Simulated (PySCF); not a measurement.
CH8ClFSi3, SMILES [SiH3][Si@@H]([Si@@H](Cl)C)F. Atoms are numbered in the order given.

```xyz
14

C      1.8408    -1.3912     0.9986
Si     1.4053    -0.0473    -0.2341
Cl     1.2672     1.7999     0.7657
Si    -0.7741    -0.3101    -1.0609
F     -0.9899    -1.8788    -1.5084
Si    -2.2815     0.2183     0.6687
H      2.8256    -1.2056     1.4549
H      1.0873    -1.4397     1.7998
H      1.8676    -2.3678     0.4876
H      2.4626     0.0852    -1.2753
H     -1.0194     0.5436    -2.2606
H     -1.8255    -0.4264     1.9352
H     -2.3233     1.6963     0.8558
H     -3.6495    -0.2785     0.3388
```

Geometry: B3LYP-D3(BJ)/def2-SVP. The structure was generated by enumeration; whether it is a known compound was not checked. The values are those of a single conformer.

Two levels are set side by side: PBE/pcSseg-1 (PySCF) and PBE0/pcSseg-1 (PySCF). GIAO shifts against CFCl3 (¹⁹F), HCl (³⁵Cl), TMS (²⁹Si), TMS (¹H), TMS (¹³C) at the same level; non-relativistic, no solvent, atoms listed together averaged. Without spin–orbit terms, shifts of atoms bonded to Cl or Br come out too high at both levels. Differences are taken from unrounded values.

```
quantity                PBE0
--------------------  ------
δ(¹³C) of C1 (ppm)       2.1
δ(²⁹Si) of Si2 (ppm)     6.0
δ(³⁵Cl) of Cl3 (ppm)   -48.9
δ(²⁹Si) of Si4 (ppm)    23.7
δ(¹⁹F) of F5 (ppm)    -265.1
δ(²⁹Si) of Si6 (ppm)  -108.0
δ(¹H) of H10 (ppm)      5.70
δ(¹H) of H11 (ppm)      6.22
```

Task: What does PBE give, and how far is it from PBE0? (The exact figures need the calculation; the answer reports its results.)

Result: 
```
quantity                 PBE  PBE minus PBE0
--------------------  ------  --------------
δ(¹³C) of C1 (ppm)       2.6             0.4
δ(²⁹Si) of Si2 (ppm)     7.2             1.2
δ(³⁵Cl) of Cl3 (ppm)   -33.9            15.0
δ(²⁹Si) of Si4 (ppm)    25.4             1.7
δ(¹⁹F) of F5 (ppm)    -286.0           -20.9
δ(²⁹Si) of Si6 (ppm)  -113.5            -5.5
δ(¹H) of H10 (ppm)      5.89            0.20
δ(¹H) of H11 (ppm)      6.48            0.26
```

Rough cost on one machine, each run with all the roots and properties that it gave: PBE0 against PBE within a factor of 2.
